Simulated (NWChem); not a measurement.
```
                      SMILES  formula  geometry optimised at
-  -------------------------  -------  ---------------------
A           [F][Bi]([F])[Cl]   BiClF2          PBE0/def2-SVP
B  [Ge]([OH])([OH])([OH])[F]  GeH3O3F          PBE0/def2-SVP
C    [OH][Ti]([OH])([OH])[F]  TiH3O3F          PBE0/def2-SVP
D         [Bi]([Br])([F])[F]   BiBrF2          PBE0/def2-SVP
```

Question: Rank by static isotropic polarisability, lowest first, as NWChem gives it at CAM-B3LYP/def2-SVPD; def2 core potentials past Kr. Flexible species stand in one conformer each, which need not be the lowest.

Answer: B (39.6 bohr³), C (47.4 bohr³), A (55.8 bohr³), D (64.9 bohr³)
